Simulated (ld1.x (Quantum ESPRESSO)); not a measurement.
**Reading a pseudo-wave (uranium)**

Columns: radius, all-electron u(r) and pseudo u(r) of the 6d shell (level -7.90 eV) of uranium in the configuration [Xe] 4f14 5d10 5f3 6s2 6p6 6d1 7s1 7p0; Wu–Cohen, scalar-relativistic, PAW scheme, ld1.x (Quantum ESPRESSO) 7.5.

```csv
r (bohr),all-electron,pseudo
0.182,-0.0719,-0.0018
0.365,-0.0884,-0.0137
0.548,0.2104,-0.0437
0.730,0.2847,-0.0956
0.912,0.1665,-0.1685
1.095,-0.0242,-0.2576
1.277,-0.2117,-0.3535
1.460,-0.3678,-0.4469
1.642,-0.4835,-0.5274
1.825,-0.5629,-0.5893
2.007,-0.6112,-0.6287
2.190,-0.6355,-0.6468
2.372,-0.6414,-0.6475
2.555,-0.6338,-0.6358
2.738,-0.6165,-0.6167
2.920,-0.5928,-0.5928
3.102,-0.5648,-0.5648
3.285,-0.5340,-0.5340
3.468,-0.5017,-0.5017
3.650,-0.4690,-0.4690
3.832,-0.4364,-0.4364
4.015,-0.4041,-0.4041
4.198,-0.3726,-0.3726
4.380,-0.3425,-0.3425
4.562,-0.3138,-0.3138
4.745,-0.2866,-0.2866
```

Q: How many radial nodes do the two functions have?

A: The all-electron 6d function has n − l − 1 = 3 (the table is too coarse to show those close to the nucleus); the pseudo-wave has 0, since the states of the same l below it are removed with the core.

Q: At about which radius was the pseudo-wave matched?

A: 2.85 bohr, where the columns begin to agree (steps of 0.18 bohr).

Q: Is the pseudo-wave norm-conserving?

A: No, it belongs to a PAW set: the norm inside the radius is not constrained, and the difference is carried by the augmentation charge.

Cost: the calculation behind this needed 7.9 s of wall time on one thread (processor not recorded).
